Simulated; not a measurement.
Reaction (redistribution): `[NH2][Al]([F])[Cl]` + `[CH3][AlH][O][SiH3]` → `[NH2][AlH][Cl]` + `F[CH2][AlH][O][SiH3]`

Computed with an electronic-structure code on PBE0-D4/def2-TZVP structures; ΔE is electronic, products minus reactants. CCSD(T)/CBS adds triple-zeta CCSD(T) − MP2 to the extrapolated MP2 energy (def2 sets, frozen cores). Each species was taken in one conformer, which may not be the lowest.

```
               species  MP2/CBS(def2) energy (Eh)
  `[NH2][Al]([F])[Cl]`                 -857.63919
 `[CH3][AlH][O][SiH3]`                 -648.56284
      `[NH2][AlH][Cl]`                 -758.35700
`F[CH2][AlH][O][SiH3]`                 -747.72367
```

Q: Work out ΔE.

A: ΔE = (-758.35700) + (-747.72367) − (-857.63919) − (-648.56284) = 0.12136 Eh = +318.6 kJ/mol. CCSD(T)/CBS gives +304.9 kJ/mol.

Largest T1 diagnostic among the species: 0.012.

In def2-TZVPP, CCSD(T) changes the Hartree–Fock value by +5.5 kJ/mol (the triples alone add −0.8 kJ/mol) and MP2 changes it by +19.3 kJ/mol. From PBE to PBE0 (25 % exact exchange), in def2-TZVPP and without D4, ΔE moves by +8.0 kJ/mol.

Wall-clock times of runs on species here (6 to 11 atoms): PBE0-D4/def2-TZVPP single point (4 runs), 1.1 to 6 s each; CCSD(T)/def2-TZVPP single point (4 runs), 6 s to 3 min each. They ran on 2 to 4 threads of Arm Neoverse V1 (where recorded). Some hosts were shared with other jobs. The program was a development build.
